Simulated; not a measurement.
Cost and result for the atomization energy of CHCl2NSn (`N#[C][SnH]([Cl])[Cl]`) (6 atoms, 5 bonds).

Charge 0, multiplicity 1. Correlated methods include outer-core shells of Sn, which these sets cover unevenly. Sn takes the def2 core potential. The geometry is a stationary point of PBE0-D4/def2-TZVP. Program: an electronic-structure code. All runs use 4 threads of an Arm Neoverse V1 on a shared host. Times are those of one run each, without the atoms' runs, and a repeat can differ threefold. Electronic energies, without spin–orbit coupling; frozen cores. CCSD(T)/CBS adds CCSD(T) − MP2 in def2-TZVPP to the MP2 limit, and its time is that of the two runs behind it. T1 = 0.013. With those shells the extrapolation isn't a true limit. HSE06 is the plane-wave form, built on full-range PBE exchange.

CCSD(T)/CBS is a level of theory with its own doubt, some kJ/mol a heavy atom from the limit and from the frozen cores, so smaller differences don't rank the functionals.

| level | functions | atomization (kJ/mol) | difference from CCSD(T)/CBS | per bond |
| --- | --- | --- | --- | --- |
| HSE06-D4/def2-TZVPP | 210 | 2052.7 | -16.0 | -3.2 |
| CCSD(T)/def2-SVP | 95 | 1880.5 | -188.2 | -37.6 |
| B97M-V/def2-TZVPP | 210 | 2090.7 | 22.0 | 4.4 |
| CCSD(T)/def2-TZVPP | 210 | 1983.5 | -85.2 | -17.0 |
| BHLYP-D4/def2-TZVPP | 210 | 1934.4 | -134.3 | -26.9 |
| PBE0-D4/def2-TZVPP | 210 | 2051.5 | -17.2 | -3.4 |
| CCSD(T)/CBS(def2) | – | 2068.7 | 0.0 | 0.0 |
| CAM-B3LYP-D4/def2-TZVPP | 210 | 2034.3 | -34.4 | -6.9 |
| ωB97M-V/def2-TZVPP (with forces) | 210 | 2062.9 | -5.8 | -1.2 |
| r2SCANh-D4/def2-TZVPP | 210 | 2018.3 | -50.4 | -10.1 |
| r2SCAN-D4/def2-TZVPP (with forces) | 210 | 2046.3 | -22.4 | -4.5 |
| MP2/def2-QZVPP | 366 | 2113.7 | 45.0 | 9.0 |
| ωB97X-V/def2-TZVPP | 210 | 2072.5 | 3.8 | 0.8 |

(1) Order the runs by time, with rough figures. (An estimate is asked.)

## Answers

(1) Computed: PBE0-D4/def2-TZVPP 3.1 s; BHLYP-D4/def2-TZVPP 3.4 s; HSE06-D4/def2-TZVPP 3.5 s; CAM-B3LYP-D4/def2-TZVPP 3.5 s; CCSD(T)/def2-SVP 4.4 s; r2SCAN-D4/def2-TZVPP (with forces) 5 s; r2SCANh-D4/def2-TZVPP 6 s; B97M-V/def2-TZVPP 7.5 s; ωB97X-V/def2-TZVPP 8 s; ωB97M-V/def2-TZVPP (with forces) 12 s; MP2/def2-QZVPP 14 s; CCSD(T)/def2-TZVPP 2.1 min; CCSD(T)/CBS(def2) 2.3 min.

From r2SCAN to r2SCAN0 (25 % exact exchange), in def2-TZVPP and without D4, the atomization energy moves by −69.4 kJ/mol: exact exchange takes away binding that semilocal exchange gives to molecules. The D4 term adds +30.9 kJ/mol with B3LYP and +16.4 kJ/mol with PBE0; it sums over pairs of atoms, weighted by their polarisabilities, and B3LYP, whose exchange is more repulsive, gets the larger term. In def2-TZVPP, CCSD(T) changes the Hartree–Fock value by +653.2 kJ/mol (the triples alone add +63.7 kJ/mol) and MP2 changes it by +732.2 kJ/mol; breaking electron pairs costs correlation energy, which Hartree–Fock lacks.

B3LYP here is the variant with VWN-RPA as its local correlation; programs differ in this.

Spin–orbit coupling would lower the free Sn atoms strongly, and the atomization energy with them, by more than many differences here. For some Ge, Se and Sn compounds the MP2-based and the directly extrapolated limit differ by 10 to 25 kJ/mol.
